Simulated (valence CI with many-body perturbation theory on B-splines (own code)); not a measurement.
# Forbidden lines of Rf⁹⁹⁺

Computed by configuration interaction combined with many-body perturbation theory (CI+MBPT): three valence electrons over a frozen Dirac-Fock core [He], a basis of 11 s, 11 p, 10 d, 8 f, 5 g, 2 h functions for each j, with the one-electron correlation potential Σ1 (screened to all orders), the two-electron term Σ2, the three-electron term Σ3, Breit, model QED; selected single and double excitations, second order for the rest, scaled by the run's own slope (own B-spline code, finite nucleus).

The last digits are not significant, and no measured levels were compared; by estimate large intervals hold to a few tenths of a per cent, small ones and those within an open d or f shell to about a per cent.

Lines 1 to 50 of 112 in falling wavelength, among levels below 39083 eV, chosen from the decays that carry over 1 % of a level's rate. Wavelengths and rates use the calculated energies. Electric multipoles are in the length gauge, E1 and E2 with the static RPA response of the core. Weak lines are less certain than strong ones. Lines between different terms over intervals too small for the method are left out, as are lines whose strength nearly cancels. The highest levels of a list are the least certain.

Levels are named by their leading jj configuration (3d3/2^4 stands for four electrons in 3d with j = 3/2), which in mixed levels can hold well under half, so a name can repeat and another be missing. Letters in brackets count levels of one name in rising energy.

| λ vac (nm) | Upper | Lower | Type | A (s⁻¹) | Branch % |
| --- | --- | --- | --- | --- | --- |
| 0.1660 | (2s 2p1/2 2p3/2) J=3/2 [a] | (2s 2p1/2^2) J=1/2 | M1 | 2.01e+12 | 30.8 |
| 0.1651 | (2s 2p1/2 2p3/2) J=5/2 | (2s 2p1/2^2) J=1/2 | E2 | 5.73e+10 | 67.6 |
| 0.1631 | (2s 2p3/2 3p3/2) J=7/2 | (2s 2p1/2 3p3/2) J=5/2 | M1 | 1.80e+12 | 2.0 |
| 0.1630 | (2s 2p3/2 3d5/2) J=9/2 | (2s 2p1/2 3d5/2) J=7/2 | M1 | 1.80e+12 | 32.1 |
| 0.1629 | (2s 2p3/2^2) J=5/2 | (2s 2p1/2 2p3/2) J=5/2 | M1 | 1.67e+12 | 1.4 |
| 0.1626 | (2s^2 2p3/2) J=3/2 | (2s^2 2p1/2) J=1/2 | M1 | 1.76e+12 | 39.4 |
| 0.1626 | (2s^2 2p3/2) J=3/2 | (2s^2 2p1/2) J=1/2 | E2 | 7.49e+10 | 1.7 |
| 0.1621 | (2s 2p3/2^2) J=5/2 | (2s 2p1/2 2p3/2) J=3/2 [a] | M1 | 1.28e+12 | 1.1 |
| 0.1548 | (2s 2p1/2 2p3/2) J=5/2 | (2s^2 2p1/2) J=1/2 | M2 | 1.30e+10 | 15.3 |
| 0.1254 | (2s 2p1/2 5g9/2) J=7/2 | (2s 2p1/2 3d5/2) J=3/2 | E2 | 8.67e+12 | 2.0 |
| 0.1253 | (2p1/2^2 5g9/2) J=9/2 | (2p1/2^2 3d5/2) J=5/2 | E2 | 1.10e+13 | 2.5 |
| 0.1253 | (2s 2p1/2 5g9/2) J=9/2 [b] | (2s 2p1/2 3d5/2) J=5/2 [b] | E2 | 9.02e+12 | 2.1 |
| 0.1252 | (2s 2p1/2 5g9/2) J=9/2 [a] | (2s 2p1/2 3d5/2) J=5/2 [a] | E2 | 1.03e+13 | 2.4 |
| 0.1251 | (2s^2 5g9/2) J=9/2 | (2s^2 3d5/2) J=5/2 | E2 | 1.10e+13 | 2.5 |
| 0.1251 | (2s 2p1/2 5g9/2) J=11/2 | (2s 2p1/2 3d5/2) J=7/2 | E2 | 1.10e+13 | 2.5 |
| 0.1196 | (2s 2p1/2 5g7/2) J=5/2 | (2s 2p1/2 3d3/2) J=1/2 | E2 | 6.89e+12 | 1.5 |
| 0.1196 | (2s 2p1/2 5g7/2) J=7/2 [b] | (2s 2p1/2 3d3/2) J=3/2 [b] | E2 | 7.25e+12 | 1.6 |
| 0.1195 | (2p1/2^2 5g7/2) J=7/2 | (2p1/2^2 3d3/2) J=3/2 | E2 | 1.03e+13 | 2.3 |
| 0.1194 | (2s 2p1/2 5g7/2) J=7/2 [a] | (2s 2p1/2 3d3/2) J=3/2 [a] | E2 | 9.49e+12 | 2.1 |
| 0.1194 | (2s^2 5g7/2) J=7/2 | (2s^2 3d3/2) J=3/2 | E2 | 1.03e+13 | 2.3 |
| 0.1193 | (2s 2p1/2 5g7/2) J=9/2 | (2s 2p1/2 3d3/2) J=5/2 | E2 | 1.03e+13 | 2.3 |
| 0.07092 | (2s 2p1/2 3p1/2) J=1/2 [a] | (2s 2p1/2 2p3/2) J=3/2 [a] | E2 | 1.64e+13 | 1.6 |
| 0.07073 | (2s^2 3p1/2) J=1/2 | (2s^2 2p3/2) J=3/2 | E2 | 2.11e+13 | 28.2 |
| 0.07073 | (2s^2 3p1/2) J=1/2 | (2s^2 2p3/2) J=3/2 | M1 | 2.40e+12 | 3.2 |
| 0.07072 | (2s 2p3/2 3p1/2) J=3/2 [a] | (2s 2p3/2^2) J=5/2 | E2 | 1.00e+13 | 1.0 |
| 0.06336 | (2s 2p3/2 3p3/2) J=7/2 | (2s 2p3/2^2) J=3/2 | E2 | 9.23e+11 | 1.0 |
| 0.06317 | (2s 2p1/2 3p3/2) J=5/2 | (2s 2p1/2 2p3/2) J=3/2 [b] | E2 | 3.15e+12 | 3.0 |
| 0.06277 | (2s 2p3/2 3p3/2) J=7/2 | (2s 2p3/2^2) J=5/2 | E2 | 8.77e+12 | 9.9 |
| 0.06275 | (2s 2p1/2 3p3/2) J=5/2 | (2s 2p1/2 2p3/2) J=5/2 | E2 | 6.83e+12 | 6.5 |
| 0.06274 | (2s 2p1/2 3p3/2) J=3/2 [a] | (2s 2p1/2 2p3/2) J=3/2 [a] | E2 | 8.95e+12 | 1.8 |
| 0.06272 | (2s 2p3/2 3p3/2) J=1/2 [b] | (2s 2p3/2^2) J=3/2 | E2 | 1.54e+13 | 2.8 |
| 0.06267 | (2s^2 3p3/2) J=3/2 | (2s^2 2p3/2) J=3/2 | E2 | 1.23e+13 | 10.7 |
| 0.06263 | (2s 2p1/2 3p3/2) J=5/2 | (2s 2p1/2 2p3/2) J=3/2 [a] | E2 | 1.31e+12 | 1.2 |
| 0.06097 | (2s 2p3/2 3d5/2) J=9/2 | (2s 2p3/2^2) J=5/2 | M2 | 1.40e+12 | 25.0 |
| 0.06097 | (2s 2p3/2 3d5/2) J=9/2 | (2s 2p3/2^2) J=5/2 | E3 | 9.20e+10 | 1.6 |
| 0.04629 | (2s 2p1/2 4p3/2) J=5/2 | (2s 2p1/2 2p3/2) J=5/2 | E2 | 2.80e+12 | 1.3 |
| 0.04624 | (2s^2 4p3/2) J=3/2 | (2s^2 2p3/2) J=3/2 | E2 | 5.07e+12 | 2.3 |
| 0.04591 | (2s 2p1/2 4f7/2) J=5/2 | (2s 2p1/2 2p3/2) J=1/2 | E2 | 3.56e+13 | 2.5 |
| 0.04590 | (2p1/2^2 4f7/2) J=7/2 | (2p1/2^2 2p3/2) J=3/2 | E2 | 5.54e+13 | 3.9 |
| 0.04590 | (2s 2p1/2 4f7/2) J=7/2 [b] | (2s 2p1/2 2p3/2) J=3/2 [b] | E2 | 3.05e+13 | 2.1 |
| 0.04568 | (2s 2p1/2 4f7/2) J=7/2 [a] | (2s 2p1/2 2p3/2) J=3/2 [a] | E2 | 4.26e+13 | 3.0 |
| 0.04568 | (2s 2p1/2 4f7/2) J=9/2 | (2s 2p1/2 2p3/2) J=5/2 | E2 | 5.71e+13 | 4.0 |
| 0.04562 | (2s^2 4f7/2) J=7/2 | (2s^2 2p3/2) J=3/2 | E2 | 5.62e+13 | 4.0 |
| 0.04553 | (2s 2p1/2 3p3/2) J=3/2 [a] | (2s 2p1/2^2) J=1/2 | E2 | 5.92e+12 | 1.2 |
| 0.04547 | (2s 2p1/2 3p3/2) J=5/2 | (2s 2p1/2^2) J=1/2 | E2 | 1.21e+13 | 11.4 |
| 0.04531 | (2s 2p3/2 3p3/2) J=7/2 | (2s 2p1/2 2p3/2) J=5/2 | E2 | 5.56e+12 | 6.3 |
| 0.04531 | (2s 2p3/2 3p3/2) J=7/2 | (2s 2p1/2 2p3/2) J=5/2 | M1 | 1.45e+12 | 1.6 |
| 0.04525 | (2s 2p3/2 3p3/2) J=7/2 | (2s 2p1/2 2p3/2) J=3/2 [a] | E2 | 9.07e+12 | 10.2 |
| 0.04524 | (2s^2 3p3/2) J=3/2 | (2s^2 2p1/2) J=1/2 | E2 | 1.58e+13 | 13.7 |
| 0.04524 | (2s^2 3p3/2) J=3/2 | (2s^2 2p1/2) J=1/2 | M1 | 1.41e+12 | 1.2 |

The run behind this took 70 s of wall time on one thread of Arm Neoverse V2. The host was shared with other jobs, which can slow a run.
